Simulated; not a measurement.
Values are calculated unless marked as measured or tabulated.
Neutral dubnium, configuration [Rn] 5f14 6d3.5 7s0.5 7p1 (fractional occupations, a model configuration).

Code: a radial shooting solver on a logarithmic mesh with Libxc functionals. Model: scalar-relativistic Kohn-Sham, r2SCAN, spin-unpolarised, spherical densities, finite nucleus; meta-GGA in the generalised Kohn-Sham scheme; Fermi nuclear charge, rms radius 5.96 fm (estimated from 0.836 A^(1/3) + 0.57 fm).

Energy parts (Ry):
part                        energy
total                  -78905.6809
kinetic                 99322.4272
electron-nucleus      -205716.3002
Hartree                 28694.4921
exchange-correlation    -1206.3000

Orbitals (lengths in bohr, moments of r in powers of bohr; <r^-3> diverges for s and p1/2; r(90%) holds 90 % of the orbital's charge):
| orbital | occ. | eigenvalue (Ry) | <r^-3> | r(90%) | <r^2> | <1/r> |
|---|---|---|---|---|---|---|
| 1s | 2 | -11891.84 | - | 0.0208 | 0.0001756 | 159.7 |
| 2s | 2 | -2350.124 | - | 0.0730 | 0.002574 | 37.75 |
| 2p | 6 | -1841.670 | 85420 | 0.0743 | 0.002515 | 28.73 |
| 3s | 2 | -619.1226 | - | 0.177 | 0.01659 | 13.68 |
| 3p | 6 | -481.6339 | 21900 | 0.192 | 0.01900 | 11.21 |
| 3d | 10 | -386.0726 | 2101 | 0.181 | 0.01608 | 10.19 |
| 4s | 2 | -170.5391 | - | 0.367 | 0.07460 | 5.989 |
| 4p | 6 | -125.8074 | 6172 | 0.408 | 0.09102 | 5.047 |
| 4d | 10 | -89.21055 | 553.7 | 0.431 | 0.09830 | 4.535 |
| 4f | 14 | -53.48075 | 128.7 | 0.428 | 0.09110 | 4.185 |
| 5s | 2 | -41.02894 | - | 0.728 | 0.2990 | 2.786 |
| 5p | 6 | -26.56643 | 1638 | 0.837 | 0.3910 | 2.337 |
| 5d | 10 | -13.68480 | 126.6 | 0.977 | 0.5169 | 1.980 |
| 6s | 2 | -6.38039 | - | 1.58 | 1.389 | 1.204 |
| 6p | 6 | -2.89743 | 264.2 | 2.04 | 2.249 | 0.9184 |
| 5f | 14 | -1.86823 | 18.07 | 1.40 | 0.9647 | 1.467 |
| 7s | 0.5 | -0.53925 | - | 4.61 | 11.06 | 0.4045 |
| 6d | 3.5 | -0.30202 | 7.802 | 3.97 | 7.451 | 0.5288 |
| 7p | 1 | -0.13806 | 13.97 | 7.58 | 28.84 | 0.2480 |

The highest occupied level is 7p at -1.878 eV. The electron density at the nucleus is 2.136e+07 e/bohr^3 (large components only). The density falls to 0.001 e/bohr^3 at r = 5.17 bohr.

Timing: the calculation behind this needed 0.14 s on one thread (processor not recorded).
